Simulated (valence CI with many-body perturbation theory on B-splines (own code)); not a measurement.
## Pa27+: one-electron terms

Computed by relativistic CI+MBPT: four valence electrons over a frozen Dirac-Fock core [Kr] 4d10 4f14, a basis of 11 s, 11 p, 9 d, 7 f, 5 g, 2 h, 1 i functions for each j, with the one-electron correlation potential Σ1, the two-electron term Σ2, the three-electron term Σ3, Breit, model QED; selected CI, second order for the rest (own B-spline code, finite nucleus).

The last digits are not significant, and no measured levels were compared; by estimate large intervals hold to a few tenths of a per cent, small ones and those within an open d or f shell to about a per cent. The list stops below the first excitations out of the core.

These are the spectroscopic orbitals of the CI (the correlating ones are not listed), shaped by the core and the other valence electrons. h is the expectation value of the core's Dirac-Fock operator, without the valence repulsion; Σ1 is computed up to l = 3 at one energy for each symmetry, that of its lowest orbital but kept below the first core excitation, so for empty shells it is not the orbital's own correlation shift; Breit and QED include the response of the core.

```tsv
Orbital	h (hartree)	Σ1 (cm⁻¹)	Breit (cm⁻¹)	QED (cm⁻¹)	⟨r⟩ (bohr)
5s1/2	-37.995	-24763	7389	6105	0.6387
6s1/2	-22.832	-8117	3244	2683	1.067
7s1/2	-15.304	-3820	1689	1420	1.603
8s1/2	-10.986	-2156	1009	850	2.244
5p1/2	-35.555	-24307	11238	636	0.6546
6p1/2	-21.626	-8019	4936	278	1.102
7p1/2	-14.626	-3876	2626	151	1.652
8p1/2	-10.567	-2218	1591	91.8	2.307
5p3/2	-33.046	-19013	5584	941	0.7079
6p3/2	-20.451	-6739	2548	429	1.168
7p3/2	-13.972	-3358	1587	237	1.732
8p3/2	-10.165	-1955	973	145	2.401
5d3/2	-29.218	-15841	3965	-245	0.7445
6d3/2	-18.522	-6080	1892	-116	1.236
7d3/2	-12.863	-3183	1079	-65.5	1.828
5d5/2	-28.747	-14807	2513	-24.8	0.7589
6d5/2	-18.29	-5776	1197	-11.2	1.253
7d5/2	-12.73	-3040	699	-6.1	1.848
5f5/2	-24.098	-11342	947	-194	0.8191
6f5/2	-15.955	-5063	521	-102	1.352
5f7/2	-23.981	-11025	310	-117	0.8244
6f7/2	-15.894	-4925	164	-61.8	1.358
5g7/2	-19.871		125	-22.0	0.8805
5g9/2	-19.865		-70.7	-8.3	0.8812
```

Among the shells of the start configuration 5s2 5p2, Σ1 is largest in size for 5s1/2, where it is 0.30 % of h.

Lowest root of each symmetry, sizes in configuration state functions:

```tsv
J	Parity	Roots	Reference	Variational	Second order	Change by selected CI (cm⁻¹)	Change by second order (cm⁻¹)
0	even	2	33	4705	46110	-6058	-4
1	even	1	67	7399	120811	-5021	-12
2	even	2	100	11950	197352	-5562	-16
1	odd	2	63	13433	163103	-6342	-14
2	odd	2	76	15663	185338	-4682	-18
```

Time and hardware: the calculation behind this needed 71 s (wall time) on one thread of Intel Xeon 6975P-C (Granite Rapids). The host was shared with other jobs, which can slow a run.
